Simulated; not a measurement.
Born–Oppenheimer molecular dynamics of ClGaHO (4 atoms, charge -1, multiplicity 1). It starts at the highest image of a converged band. Of that band: Neighbouring images differ by up to 1.5 eV, so the band resolves the path poorly. A vibrational analysis at the climbing image gives one clearly imaginary mode, 1271i cm⁻¹: a first-order saddle point.

All numbers below come from UKS PBE0-D4/def2-SVP.

```
ensemble                      : NVE (velocity Verlet)
time step                     : 0.5 fs
steps asked                   : 200
starting velocities drawn for : 100 K
seed                          : 11747
```

First frame:

```xyz
4
Properties=species:S:1:pos:R:3
O -1.387 0.296 -0.317
Ga 0.312 0.073 0.022
Cl 1.243 -1.860 0.856
H -0.168 1.490 -0.562
```

Q: What does the run give?

A: The run went to its last step.

```
steps done                                               : 200
time covered                                             : 100 fs
mean temperature over the second half                    : 5965 K
spread of the potential energy over the second half      : 166.8 meV per atom
mean potential energy of the second half above the start : -380.7 meV per atom
```

The conserved energy wandered by up to 14.3 meV per atom (net -10.4 meV per atom), which is poor conservation. The system heated up, since it started high on the potential surface and ran downhill. A run of 0.1 ps of so small a system gives no equilibrium averages. The orbitals stay closed-shell, which can raise the energy where a bond breaks towards radicals; this wasn't checked here. Limits of this set-up: an anion without diffuse functions, the dipole of an ion depends on the origin.

Q: What happens to the structure?

A: The step under study would form O1–H4 and break Ga2–H4. These pairs go: O1–H4 1.72 → 0.88 Å, Ga2–H4 1.61 → 2.46 Å. In the last frame they stand as after the step (other bonds may differ from the relaxed reactants and products). These pairs come and go: their bonding changes 20 times, last at 98 of 100 fs, so the outcome isn't settled. It ends as one piece, ClGaHO (total charge -1). Pairs count as bonded within 1.25 times the sum of covalent radii (0.12 Å more for H–H). This is one draw of velocities; another would differ in detail.

Q: How do temperature and energy run in time?

A: 
| time (fs) | T (K) | potential energy less start (eV) | conserved less start (meV/atom) |
| --- | --- | --- | --- |
| 0.0 | 100 | 0.000 | 0.00 |
| 8.0 | 553 | -0.116 | 0.14 |
| 16.0 | 8263 | -2.135 | -6.07 |
| 24.0 | 9002 | -2.322 | -5.26 |
| 32.0 | 2403 | -0.592 | 0.75 |
| 40.0 | 5085 | -1.287 | 0.41 |
| 48.0 | 5826 | -1.445 | 8.91 |
| 56.0 | 5293 | -1.342 | -0.01 |
| 64.0 | 3630 | -0.910 | 0.63 |
| 72.0 | 11222 | -2.900 | -6.12 |
| 80.0 | 6993 | -1.823 | -10.21 |
| 88.0 | 6659 | -1.698 | -0.57 |
| 96.0 | 2478 | -0.611 | 0.83 |

Time of the run: 5 min on 2 threads of Arm Neoverse V2 (shared host), peak memory 0.19 GiB.
